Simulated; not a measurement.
Someone proposes this structure and relaxes it. CH7Si2 (intended: SMILES [SiH3][CH][SiH3]), torsions set: Si1-C2-Si3-H8 = 120 deg, H4-Si1-C2-Si3 = 180 deg.

```xyz
10

Si     1.6239     0.0137     0.4514
C      0.0447    -0.5570    -0.3505
Si    -1.6504     0.2068    -0.2875
H      2.7058    -0.9167     0.1139
H      1.9864     1.3498    -0.0435
H      1.4634     0.0796     1.9043
H      0.1263    -1.4507    -0.9605
H     -2.0825     0.5543    -1.6479
H     -1.6152     1.4449     0.5065
H     -2.6023    -0.7247     0.3139
```
Charge 0, spin multiplicity 2.

### Question
Describe the outcome of relaxing it with PBE0/def2-TZVP, unrestricted.

### Answer
After 6 energy evaluations the energy has fallen by 0.93 kcal/mol and the intended bonds are there. The end point (Cs): first-order saddle, 56i cm⁻¹. The set torsions now read 121, 179°. The lowest imaginary mode moves mainly H4, H5, H6, H7.
Followed downhill from there, the structure relaxes by a further 0.24 kcal/mol and now the bonds are those of the previous point (now against before: another conformation, H–Si–C–Si torsions 0/120/121° against 0/58/60/120/121/179°). The end point (C2v): minimum. The set torsions now read 121, 120°.

Final geometry:
Distances (Å): Si1–C2 1.846, Si1–H4 1.490, Si1–H5 1.490, Si1–H6 1.486, C2–Si3 1.846, C2–H7 1.091, Si3–H8 1.491, Si3–H9 1.486, Si3–H10 1.491; angles (°): C2–Si1–H4 110.4, C2–Si1–H5 110.4, C2–Si1–H6 110.6, H4–Si1–H5 107.5, H4–Si1–H6 108.9, H5–Si1–H6 108.9, Si1–C2–Si3 127.9, Si1–C2–H7 116.1, Si3–C2–H7 116.0, C2–Si3–H8 110.4, C2–Si3–H9 110.6, C2–Si3–H10 110.4, H8–Si3–H9 108.9, H8–Si3–H10 107.5, H9–Si3–H10 108.9.

At the end point <S²> = 0.75. Bonds are judged by distance (1.2 times the sum of covalent radii, 1.32 for bridging hydrogen, 1.5 where pieces are held stiffly; atoms across a flat four-ring of two O, N, S or halogen bridges, and doubly bridged s-block atoms, are not joined).

The first relaxation and Hessian took about 5 core-minutes (a rough figure).
